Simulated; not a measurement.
Polarisability of the hassium ion Hs4+, [Rn] 5f14 6d4, at imaginary frequency. Method: scalar-relativistic Kohn-Sham, LB94 model potential, spin-polarised, spherical densities, finite nucleus; open shells are filled with parallel spins first (spin-orbit coupling, left out, can overturn this in heavy ions); Fermi nuclear charge, rms radius 5.97 fm (estimated from 0.836 A^(1/3) + 0.57 fm); computed with a radial shooting solver on a logarithmic mesh with Libxc functionals. Response by self-consistent Sternheimer equations with the Hartree and adiabatic LDA kernel, the relativistic mass of each level held fixed and spin-orbit coupling left out.

| w (hartree) | alpha1(iw) (bohr^3) |
|---|---|
| 0.00266 | 7.045 |
| 0.0143 | 7.043 |
| 0.0360 | 7.033 |
| 0.0697 | 7.001 |
| 0.118 | 6.922 |
| 0.186 | 6.754 |
| 0.280 | 6.440 |
| 0.413 | 5.922 |
| 0.605 | 5.177 |
| 0.892 | 4.234 |
| 1.35 | 3.171 |
| 2.12 | 2.105 |
| 3.59 | 1.178 |
| 6.94 | 0.5000 |
| 17.5 | 0.1198 |

Static values: alpha1 = 7.045 bohr^3 (1.044 angstrom^3; uncoupled 11.19). C6 = 46.22, triple-dipole C9 = 218.2 atomic units. One-pole (London) frequency 4 C6 / (3 alpha1^2) = 1.241 hartree, against 1.937 for minus the highest occupied eigenvalue.

Timing: the run behind this took 4 s (wall time) on one thread (processor not recorded).
